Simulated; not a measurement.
The B1–H2 bond of BClH2 (SMILES BCl) is stretched (multiplicity 1, the rest rigid).
Geometry at rest (charge 0, multiplicity 1):
```json
[
 {"atom": "B", "x (Å)": "-0.0167", "y (Å)": "-0.3990", "z (Å)": "-1.1183"},
 {"atom": "H", "x (Å)": "-1.0656", "y (Å)": "-0.4900", "z (Å)": "-1.6631"},
 {"atom": "H", "x (Å)": "1.0164", "y (Å)": "-0.6832", "z (Å)": "-1.6253"},
 {"atom": "Cl", "x (Å)": "0.0078", "y (Å)": "0.1864", "z (Å)": "0.5224"}
]
```

Correlated levels freeze the cores.

Run with an electronic-structure code (Gaussian basis) for Hartree–Fock, density functionals and correlated methods.

Energies above the point at 1.185 Å (the B3LYP-D3(BJ) bond length), FIC-MRCISD+Q on CASSCF(2,2)/cc-pV(T+d)Z (kcal/mol): 4.98 at 1.067 Å; 3.23 at 1.304 Å; 108.35 at 3.793 Å.

Take the last value as the depth D of a Morse curve D(1 − e^(−a(R − R₀)))², fit a and R₀ to the two near points, and test it at 1.600 and 2.074 Å.


With D = 108.4, both near points (counted from the curve's value at 1.185 Å) are met by a = 1.62 Å⁻¹ and R₀ = 1.187 Å, so k = 2Da² = 567 kcal/(mol Å²). The curve then gives 25.8 and 62.9 kcal/mol; the level itself gives 25.9 and 65.7, so Morse is off by -0.1 and -2.7.

The program is a quantum-chemistry and plane-wave code.
